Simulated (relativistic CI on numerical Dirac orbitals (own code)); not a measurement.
Energy levels of Ds XII

Method of calculation: Dirac-Coulomb-Breit CI, separate exchange-only KLI orbitals for each configuration, QED by a radiative potential, unscaled Slater integrals (own radial code, finite nucleus).

Configuration list (outside the closed core [Xe] 4f14): 5d10 5f13 6s2 6p6, 5d10 5f14 6s2 6p5, 5d10 5f13 6s2 6p5 6d, 5d10 5f14 6s 6p6, 5d10 5f13 6s2 6p5 6f, 5d10 5f12 6s2 6p6 6d, 5d10 5f13 6s 6p6 6d, 5d10 5f13 6s2 6p5 7s, 5d10 5f12 6s2 6p6 5g, 5d10 5f12 6s2 6p6 7s, 5d10 5f13 6s2 6p5 6g, 5d10 5f13 6s2 6p5 7p, 5d10 5f13 6s 6p6 6f, 5d9 5f14 6s2 6p6, 5d10 5f12 6s2 6p6 7p, 5d10 5f12 6s2 6p6 6f, 5d10 5f13 6s2 6p5 7d, 5d10 5f13 6s2 6p5 5g, 5d10 5f13 6p6 6d2, 5d10 5f14 6p5 6d2, 5d10 5f13 6p5 6d3, 5d10 5f13 6p5 6d2 6f, 5d10 5f12 6p6 6d3. Double excitations out of closed p, d and f shells are left out; levels of such configurations are missing from the list, as are those of other unlisted configurations, and high levels can miss mixing partners. Some configurations lack a partner that the ground configuration has and come out too high, among them 5d10 5f13 6s2 6p5 7s, 5d10 5f12 6s2 6p6 5g, 5d10 5f12 6s2 6p6 7s, 5d10 5f13 6s2 6p5 6g, 5d10 5f13 6s2 6p5 7p.

The lowest level is 5d10 5f14 6s2 6p5 2P°_3/2, with 100 % of that term; Hund's rules for 5d10 5f14 6s2 6p5 give 2P° with J = 3/2, in agreement.

```
No.         Configuration  Term     J   E (eV)    %  Landé g                jj configuration (%)
  1     5d10 5f14 6s2 6p5   2P°   3/2   0.0000  100    1.333                       6p3/2^3 (100)
  2     5d10 5f13 6s2 6p6   2F°   7/2  19.1361  100    1.141                       5f7/2^7 (100)
  3     5d10 5f13 6s2 6p6   2F°   5/2  24.4484  100    0.855               5f5/2^5 5f7/2^8 (100)
  4     5d10 5f14 6s2 6p5   2P°   1/2  43.4830  100    0.664                 6p1/2 6p3/2^4 (100)
  5  5d10 5f13 6s2 6p5 6d    4D   7/2  64.8329   59    1.299          5f7/2^7 6p3/2^3 6d3/2 (97)
  6  5d10 5f13 6s2 6p5 6d    2G   7/2  66.1668   33    1.116          5f7/2^7 6p3/2^3 6d3/2 (91)
  7  5d10 5f13 6s2 6p5 6d    4P   5/2  66.1785   45    1.380          5f7/2^7 6p3/2^3 6d3/2 (94)
  8  5d10 5f13 6s2 6p5 6d    4G   9/2  66.3959   37    1.109          5f7/2^7 6p3/2^3 6d3/2 (92)
  9  5d10 5f13 6s2 6p5 6d    2P   3/2  66.6523   40    1.391          5f7/2^7 6p3/2^3 6d3/2 (97)
 10  5d10 5f13 6s2 6p5 6d    2F   5/2  67.0662   29    1.131          5f7/2^7 6p3/2^3 6d3/2 (92)
 11  5d10 5f13 6s2 6p5 6d    2H  11/2  67.2084   36    1.086          5f7/2^7 6p3/2^3 6d3/2 (97)
 12  5d10 5f13 6s2 6p5 6d    4D   7/2  67.3616   31    1.183          5f7/2^7 6p3/2^3 6d3/2 (94)
 13  5d10 5f13 6s2 6p5 6d    2I  13/2  67.4333   49    1.104          5f7/2^7 6p3/2^3 6d3/2 (98)
 14  5d10 5f13 6s2 6p5 6d    2G   9/2  67.8450   28    1.097          5f7/2^7 6p3/2^3 6d3/2 (95)
 15  5d10 5f13 6s2 6p5 6d    4F   9/2  68.2419   48    1.210          5f7/2^7 6p3/2^3 6d3/2 (95)
 16  5d10 5f13 6s2 6p5 6d    2S   1/2  68.2621   40    1.529          5f7/2^7 6p3/2^3 6d3/2 (93)
 17  5d10 5f13 6s2 6p5 6d    4G  11/2  68.8610   39    1.167          5f7/2^7 6p3/2^3 6d3/2 (96)
 18  5d10 5f13 6s2 6p5 6d    2G   7/2  69.5554   47    1.005          5f7/2^7 6p3/2^3 6d3/2 (92)
 19  5d10 5f13 6s2 6p5 6d    2D   3/2  70.1818   39    1.035          5f7/2^7 6p3/2^3 6d3/2 (90)
 20  5d10 5f13 6s2 6p5 6d    4G   5/2  70.4126   40    0.869          5f7/2^7 6p3/2^3 6d3/2 (54)
 21  5d10 5f13 6s2 6p5 6d    4I  15/2  70.4658  100    1.199         5f7/2^7 6p3/2^3 6d5/2 (100)
 22  5d10 5f13 6s2 6p5 6d    2F   5/2  70.7265   41    0.886  5f5/2^5 5f7/2^8 6p3/2^3 6d3/2 (62)
 23  5d10 5f13 6s2 6p5 6d    4H  13/2  71.1647   83    1.204          5f7/2^7 6p3/2^3 6d5/2 (97)
 24  5d10 5f13 6s2 6p5 6d    2H  11/2  71.2107   53    1.150          5f7/2^7 6p3/2^3 6d5/2 (95)
 25  5d10 5f13 6s2 6p5 6d    4D   3/2  71.2293   33    1.181  5f5/2^5 5f7/2^8 6p3/2^3 6d3/2 (49)
 26  5d10 5f13 6s2 6p5 6d    2D   5/2  71.2559   30    1.183          5f7/2^7 6p3/2^3 6d5/2 (80)
 27  5d10 5f13 6s2 6p5 6d    4F   9/2  71.3032   47    1.164          5f7/2^7 6p3/2^3 6d5/2 (86)
 28  5d10 5f13 6s2 6p5 6d    2D   3/2  71.4408   44    1.106          5f7/2^7 6p3/2^3 6d5/2 (79)
 29  5d10 5f13 6s2 6p5 6d    4G  11/2  71.4542   62    1.198          5f7/2^7 6p3/2^3 6d5/2 (97)
 30  5d10 5f13 6s2 6p5 6d    2F   7/2  71.4599   36    1.187          5f7/2^7 6p3/2^3 6d5/2 (94)
```

Energies count from the lowest computed level; ° marks odd parity. Filled j subshells are mostly left out of the jj labels.

The mean weight of the leading LS term, summed over parents, in these 30 levels is 52 %, and that of the leading jj configuration (from the same eigenvectors) 90 %, so jj coupling describes them better and the LS labels are nominal.

At this charge transitions that keep the count of f electrons are usually good to a few per cent. Levels and lines within the n = 5 or 6 shells can be off by up to 10 % or somewhat more, and those that change n by about 2 %, since core polarisation is missing. Levels that differ in their count of f electrons can be misplaced by several ten thousand cm⁻¹, since the correlation energy of f electrons is missing or only estimated; rates across such gaps can be off by orders of magnitude. The computed lowest level isn't the tabulated ground level, which NIST ASD gives as 5f13 2F°7/2; for such ions that label comes from theory and may be the wrong one.

LS names give the leading component of a level, which can be under half, so a name can repeat, a term be missing and a line seem to break the LS rules.

The calculation behind this took 50 s of wall time on one thread of Intel Xeon Platinum 8259CL (Skylake/Cascade Lake). The host was shared with other jobs.
